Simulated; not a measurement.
Basis-set extrapolation for CH$_{2}$BNO, SMILES `BOC#N` (PBE0-D4/def2-TZVP geometry, frozen core). Multiplicity 1, RHF reference.

```json
{"": "HF", "def2-TZVPP": "-193.103392", "def2-QZVPP": "-193.111972"}
{"": "MP2 correlation", "def2-TZVPP": "-0.661951", "def2-QZVPP": "-0.709223"}
{"": "CCSD(T) correlation", "def2-TZVPP": "-0.705122", "def2-QZVPP": "not run"}
```

Energies in hartree. Use E(X) = E(∞) + A·exp(−7.88·√X) for Hartree–Fock and E(X) = E(∞) + B·X^(−2.97) for correlation, with X = 3 and 4, and add CCSD(T) minus MP2 of the smaller set to the MP2 limit.

What is the CCSD(T) energy at the basis-set limit?

HF limit: -193.111972 + (-0.008580) × 0.13774 = -193.11315. MP2 limit: -0.709223 + (-0.047272) × 0.74074 = -0.74424. Higher-order term: -0.705122 − (-0.661951) = -0.04317. Total: -193.90056 hartree, 241.7 kJ/mol below CCSD(T)/def2-TZVPP.

Wall-clock times of runs on this molecule (6 atoms): PBE0-D4/def2-TZVPP single point, 1.6 s; PBE0-D4/def2-TZVP vibrational analysis, 47 s. They ran on 2 threads of Arm Neoverse V1. The hosts were shared with other jobs. The program was a development build.
